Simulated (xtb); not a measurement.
xtb input (GFN-FF):

```bash
xtb mol.xyz --gfnff --opt tight --chrg 0 --uhf 0
```
mol.xyz:
```
12

C     -2.15718808     1.45950911    -0.74081893
N     -1.57460616     0.28788432    -0.09414786
C     -2.60331345    -0.58914940     0.45618201
B     -0.21409123     0.03914217    -0.01280081
Br     0.49891692    -1.54509035     0.86498721
Br     1.10787646     1.25132125    -0.76891483
H     -2.74979279     2.02731033    -0.01840093
H     -2.81918710     1.14602537    -1.55257725
H     -1.38343053     2.10213066    -1.14496223
H     -2.15797327    -1.45465788     0.93321684
H     -3.20114105    -0.04533229     1.19261357
H     -3.27053536    -0.92661725    -0.34156274
```

Output:

```
           -------------------------------------------------
          |                Calculation Setup                |
           -------------------------------------------------

          ==================== Thresholds ====================
          CN  :   150.00000
          rep :   500.00000
          disp:  2500.00000
          HB1 :   250.00000
          HB2 :   450.00000

          Pauling EN used:
          Z : 1  EN :  2.20
          Z : 5  EN :  2.04
          Z : 6  EN :  2.55
          Z : 7  EN :  3.04
          Z :35  EN :  2.96
          electric field strengths (au): 0.000

           -------------------------------------------------
          |           Force Field Initialization            |
           -------------------------------------------------

          distances ...
          ----------------------------------------
          generating topology and atomic info file ...
          pair mat ...
          computing topology distances matrix with Floyd-Warshall algo ...
          making topology EEQ charges ...
          #fragments for EEQ constrain: 1
          ----------------------------------------
          generating topology and atomic info file ...
          pair mat ...
          computing topology distances matrix with Floyd-Warshall algo ...
          making topology EEQ charges ...
          #fragments for EEQ constrain: 1
          rings ...
          # BATM   74
          # H in HB   0
          doing iterative Hueckel for 1 subsystem(s) ...

  atom   neighbors  erfCN metchar sp-hybrid imet pi  qest     coordinates
    1  C       4    3.50   0.00         3    0    0  -0.026   -4.076495    2.758072   -1.399945
    2  N       3    2.82   0.00         3    0    1  -0.124   -2.975574    0.544023   -0.177914
    3  C       4    3.50   0.00         3    0    0  -0.026   -4.919549   -1.113331    0.862059
    4  B       3    2.79   0.01         2    0    1   0.024   -0.404574    0.073968   -0.024190
    5  Br      1    1.18   0.00         0    0    0  -0.062    0.942816   -2.919798    1.634589
    6  Br      1    1.18   0.00         0    0    0  -0.062    2.093583    2.364654   -1.453038
    7  H       1    0.97   0.00         0    0    0   0.046   -5.196355    3.831061   -0.034773
    8  H       1    0.97   0.00         0    0    0   0.046   -5.327492    2.165674   -2.933946
    9  H       1    0.97   0.00         0    0    0   0.046   -2.614305    3.972451   -2.163665
   10  H       1    0.97   0.00         0    0    0   0.046   -4.077978   -2.748905    1.763524
   11  H       1    0.97   0.00         0    0    0   0.046   -6.049280   -0.085666    2.253713
   12  H       1    0.97   0.00         0    0    0   0.046   -6.180416   -1.751053   -0.645460

          #atoms :   12
          #bonds :   11
          #angl  :   18
          #tors  :   18
          #nmol  :   1
[...]
Br           1.05871829456655        1.32273079950482       -0.80771145756795
H           -2.72202926017068        2.05883389773562       -0.03634685240117
H           -2.79151988389403        1.17632579135576       -1.57265246788014
H           -1.33977032022717        2.08348578421254       -1.13622680648330
H           -2.10983838911229       -1.45276487320009        0.92995217961198
H           -3.18839409434847       -0.08301213396290        1.21515047394803
H           -3.25788816201319       -0.96556397586491       -0.32123128055562

 Bond Distances (Angstroems)
 ---------------------------
C1-N2=1.4450         C1-H7=1.0884         C1-H8=1.0884         C1-H9=1.0878         N2-C1=1.4450         N2-C3=1.4450
N2-B4=1.3864         C3-N2=1.4450         C3-H10=1.0878        C3-H11=1.0884        C3-H12=1.0884        B4-N2=1.3864
B4-Br5=1.9912        B4-Br6=1.9912        Br5-B4=1.9912        Br6-B4=1.9912        H7-C1=1.0884         H8-C1=1.0884
H9-C1=1.0878         H10-C3=1.0878        H11-C3=1.0884        H12-C3=1.0884
 C  H  Rav=1.0882 sigma=0.0003  Rmin=1.0878  Rmax=1.0884     6
 N  B  Rav=1.3864 sigma=0.0000  Rmin=1.3864  Rmax=1.3864     1
 N  C  Rav=1.4450 sigma=0.0000  Rmin=1.4450  Rmax=1.4450     2
 Br B  Rav=1.9912 sigma=0.0000  Rmin=1.9912  Rmax=1.9912     2

 selected bond angles (degree)
 --------------------
H7-C1-N2=110.22                H8-C1-N2=110.22                H8-C1-H7=109.08                H9-C1-N2=110.19
H9-C1-H7=108.54                H9-C1-H8=108.54                C3-N2-C1=114.89                B4-N2-C1=122.56
B4-N2-C3=122.56                H10-C3-N2=110.19               H11-C3-N2=110.22               H11-C3-H10=108.54
H12-C3-N2=110.22               H12-C3-H10=108.54              H12-C3-H11=109.09              Br5-B4-N2=120.34
Br6-B4-N2=120.34               Br6-B4-Br5=119.33

 selected dihedral angles (degree)
 ---------------------------------
C3-N2-C1-H7= 60.23            C3-N2-C1-H8=299.77            C3-N2-C1-H9=180.00            B4-N2-C1-H7=240.23
B4-N2-C1-H8=119.77            B4-N2-C1-H9=  0.00            H10-C3-N2-C1=180.00           H10-C3-N2-B4=  0.00
H11-C3-N2-C1=299.76           H11-C3-N2-B4=119.76           H12-C3-N2-C1= 60.24           H12-C3-N2-B4=240.24
Br5-B4-N2-C1=180.00           Br5-B4-N2-C3=  0.00           Br6-B4-N2-C1=  0.00           Br6-B4-N2-C3=180.00
           -------------------------------------------------
          |                Final Singlepoint                |
           -------------------------------------------------
         :::::::::::::::::::::::::::::::::::::::::::::::::::::
         ::                     SUMMARY                     ::
         :::::::::::::::::::::::::::::::::::::::::::::::::::::
         :: total energy              -1.543982223559 Eh    ::
         :: gradient norm              0.000202593005 Eh/a0 ::
         ::.................................................::
         :: bond energy               -1.597532405450 Eh    ::
         :: angle energy               0.002363922694 Eh    ::
         :: torsion energy             0.000450886798 Eh    ::
         :: repulsion energy           0.071501587646 Eh    ::
         :: electrostat energy        -0.012136005798 Eh    ::
         :: dispersion energy         -0.007461700957 Eh    ::
         :: HB energy                  0.000000000000 Eh    ::
         :: XB energy                  0.000000000000 Eh    ::
         :: bonded atm energy         -0.001168508491 Eh    ::
         :: external energy            0.000000000000 Eh    ::
         :: add. restraining           0.000000000000 Eh    ::
         :: total charge               0.000000000000 e     ::
         :::::::::::::::::::::::::::::::::::::::::::::::::::::

           -------------------------------------------------
          |                Property Printout                |
           -------------------------------------------------

molecular dipole:
                 x           y           z       tot (Debye)
 q only:       -0.958       0.175      -0.057       2.479
           -------------------------------------------------
          |                Geometry Summary                 |
           -------------------------------------------------

      molecular mass/u    :      214.6939031
   center of mass at/Å    :        0.0966793      -0.0176852       0.0057860
  moments of inertia/u·Å² :        0.3140424E+03   0.5259329E+03   0.8336373E+03
rotational constants/cm⁻¹ :        0.5367948E-01   0.3205282E-01   0.2022178E-01
Note: The following floating-point exceptions are signalling: IEEE_UNDERFLOW_FLAG IEEE_DENORMAL
normal termination of xtb

 * 11 selected distances

     #   Z          #   Z                                           value/Å
     1   6 C        2   7 N                                       1.4449713
     2   7 N        3   6 C                                       1.4449685
     2   7 N        4   5 B                                       1.3864111
     4   5 B        5  35 Br                                      1.9911650
     4   5 B        6  35 Br                                      1.9911662 (max)
     1   6 C        7   1 H                                       1.0884000
     1   6 C        8   1 H                                       1.0884000
     1   6 C        9   1 H                                       1.0877820 (min)
     3   6 C       10   1 H                                       1.0877822
     3   6 C       11   1 H                                       1.0883997
     3   6 C       12   1 H                                       1.0883997

 * 4 distinct bonds (by element types)

   Z      Z             #   av. dist./Å        max./Å        min./Å
   1 H    6 C           6     1.0881939     1.0884000     1.0877820
   5 B    7 N           1     1.3864111     1.3864111     1.3864111
   6 C    7 N           2     1.4449699     1.4449713     1.4449685
   5 B   35 Br          2     1.9911656     1.9911662     1.9911650

optimized geometry written to: xtbopt.xyz

           -------------------------------------------------
          | TOTAL ENERGY               -1.543982223559 Eh   |
          | GRADIENT NORM               0.000202593005 Eh/α |
           -------------------------------------------------
########################################################################
[WARNING] Runtime exception occurred
-1- gfnff_setup: Could not read topology file.
########################################################################

------------------------------------------------------------------------
------------------------------------------------------------------------
 total:
 SCF:
 ANC optimizer:
```
